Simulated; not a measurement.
trans-Ni(MeOH)2(malonaldehydate)2 (C8H14NiO6). Charge 0, multiplicity 3. Geometry PBE-D4/def2-SVP; atoms count from 1.

```xyz
29

C     2.9143   -0.2085   -0.6825
C    -2.4040    0.8703    1.5668
C    -1.0066   -2.6394   -1.4634
C    -1.5002   -1.9591   -2.5965
C    -1.4424   -0.5614   -2.7804
C     0.8206    2.3172    1.0167
C     1.2589    1.6483    2.1817
C     1.1428    0.2550    2.3873
Ni   -0.1330   -0.1739   -0.2327
O     1.6626   -0.2121   -1.3691
O    -2.0095   -0.2417    0.7632
O    -0.4436   -2.1490   -0.4362
O    -0.9569    0.3142   -1.9995
O     0.2543    1.8145   -0.0018
O     0.6623   -0.6105    1.5932
H     1.5362    0.6450   -1.8238
H     3.7604   -0.1794   -1.4028
H     2.9664   -1.1524   -0.1093
H     3.0041    0.6408    0.0289
H    -1.8117   -1.0078    1.3388
H    -3.3780    0.6728    2.0647
H    -2.5209    1.7318    0.8840
H    -1.6421    1.1297    2.3334
H    -1.1279   -3.7537   -1.4665
H    -1.9621   -2.5606   -3.3927
H    -1.8770   -0.1723   -3.7377
H     0.9897    3.4257    0.9896
H     1.7193    2.2500    2.9787
H     1.5240   -0.1335    3.3679
```

Single mean-field runs in def2-TZVP are fitted with def2-universal-jkfit.

Question: Estimate the Mulliken populations from the PBE0/def2-TZVP orbitals of the program.

Answer: 
```json
{"atom": "C1", "charge (e)": "-0.23", "spin (α − β)": "0.00", "d electrons": "–"}
{"atom": "C2", "charge (e)": "-0.23", "spin (α − β)": "0.00", "d electrons": "–"}
{"atom": "C3", "charge (e)": "0.16", "spin (α − β)": "-0.01", "d electrons": "–"}
{"atom": "C4", "charge (e)": "-0.27", "spin (α − β)": "0.00", "d electrons": "–"}
{"atom": "C5", "charge (e)": "0.16", "spin (α − β)": "-0.01", "d electrons": "–"}
{"atom": "C6", "charge (e)": "0.12", "spin (α − β)": "0.00", "d electrons": "–"}
{"atom": "C7", "charge (e)": "-0.27", "spin (α − β)": "0.00", "d electrons": "–"}
{"atom": "C8", "charge (e)": "0.12", "spin (α − β)": "0.00", "d electrons": "–"}
{"atom": "Ni9", "charge (e)": "0.57", "spin (α − β)": "1.71", "d electrons": "8.40"}
{"atom": "O10", "charge (e)": "-0.39", "spin (α − β)": "0.03", "d electrons": "–"}
{"atom": "O11", "charge (e)": "-0.39", "spin (α − β)": "0.03", "d electrons": "–"}
{"atom": "O12", "charge (e)": "-0.38", "spin (α − β)": "0.06", "d electrons": "–"}
{"atom": "O13", "charge (e)": "-0.38", "spin (α − β)": "0.06", "d electrons": "–"}
{"atom": "O14", "charge (e)": "-0.38", "spin (α − β)": "0.04", "d electrons": "–"}
{"atom": "O15", "charge (e)": "-0.38", "spin (α − β)": "0.04", "d electrons": "–"}
{"atom": "H16", "charge (e)": "0.35", "spin (α − β)": "0.00", "d electrons": "–"}
{"atom": "H17", "charge (e)": "0.13", "spin (α − β)": "0.00", "d electrons": "–"}
{"atom": "H18", "charge (e)": "0.15", "spin (α − β)": "0.00", "d electrons": "–"}
{"atom": "H19", "charge (e)": "0.14", "spin (α − β)": "0.00", "d electrons": "–"}
{"atom": "H20", "charge (e)": "0.35", "spin (α − β)": "0.00", "d electrons": "–"}
{"atom": "H21", "charge (e)": "0.13", "spin (α − β)": "0.00", "d electrons": "–"}
{"atom": "H22", "charge (e)": "0.15", "spin (α − β)": "0.00", "d electrons": "–"}
{"atom": "H23", "charge (e)": "0.14", "spin (α − β)": "0.00", "d electrons": "–"}
{"atom": "H24", "charge (e)": "0.09", "spin (α − β)": "0.01", "d electrons": "–"}
{"atom": "H25", "charge (e)": "0.12", "spin (α − β)": "0.00", "d electrons": "–"}
{"atom": "H26", "charge (e)": "0.09", "spin (α − β)": "0.01", "d electrons": "–"}
{"atom": "H27", "charge (e)": "0.10", "spin (α − β)": "0.01", "d electrons": "–"}
{"atom": "H28", "charge (e)": "0.12", "spin (α − β)": "0.00", "d electrons": "–"}
{"atom": "H29", "charge (e)": "0.10", "spin (α − β)": "0.01", "d electrons": "–"}
```
Mulliken values depend strongly on the basis.

Question: Where does the spin sit?

Answer: Summed by element: C -0.02, Ni 1.71, O 0.27, H 0.04, of 2 unpaired in all. Largest on single atoms: Ni9 1.71, O13 0.06, O12 0.06.

Question: And the Mayer bond orders between heavy atoms (over 0.3)?

Answer: Ni9–O12 0.45 (2.01 Å); Ni9–O13 0.45 (2.01 Å); Ni9–O14 0.40 (2.04 Å); Ni9–O15 0.40 (2.04 Å); C1–O10 0.94 (1.43 Å); C2–O11 0.94 (1.43 Å); C3–C4 1.35 (1.41 Å); C3–O12 1.58 (1.27 Å); C4–C5 1.35 (1.41 Å); C5–O13 1.58 (1.27 Å); C6–C7 1.33 (1.41 Å); C6–O14 1.58 (1.27 Å); C7–C8 1.33 (1.41 Å); C8–O15 1.58 (1.27 Å).
